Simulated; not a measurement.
Reaction (ligand exchange at the Si–C bond): `O[SiH2]/C=[CH]\[GeH2][OH]` + `CN[SiH2]F` → `CN([SiH2]O)[SiH2]F` + `C=[CH][GeH2][OH]`

Program: an electronic-structure code. Geometries: PBE0-D4/def2-TZVP. ΔE: electronic, gas phase. CCSD(T)/CBS is the MP2 limit (def2-TZVPP, def2-QZVPP) plus CCSD(T) − MP2 in def2-TZVPP, frozen cores. Functionals use def2-TZVPP. B3LYP here is the variant with VWN-RPA as its local correlation; programs differ in this. For Ge outer-core shells are correlated without core-valence functions, which leaves a few kJ/mol of doubt a bond. Scalar relativity is left out up to krypton. One conformer a species, not always the lowest.

| level | ΔE (kJ/mol) |
| --- | --- |
| B3LYP-D4 | -65.1 |
| ωB97X-V | -66.5 |
| ωB97M-V | -67.0 |
| SCS-MP2/def2-QZVPP | -71.6 |

Task: What does CCSD(T)/CBS give? (Best estimate.)

Result: the program gave: -68.7 kJ/mol. The listed levels differ from it by 3.6, 2.2, 1.7, -2.9 kJ/mol.

Largest T1 diagnostic among the species: 0.012.

CCSD(T)/CBS has its own doubt, a few kJ/mol and more with outer-core shells, so smaller differences from it don't rank the levels.

Wall-clock times of runs on species here: PBE0-D4/def2-TZVP vibrational analysis (2 runs), 2.9 to 3.2 min each. They ran on 2 threads of AMD EPYC 7R13 (where recorded), plus one NVIDIA H100 GPU for one of the runs. Some shared hosts and GPUs; development build.
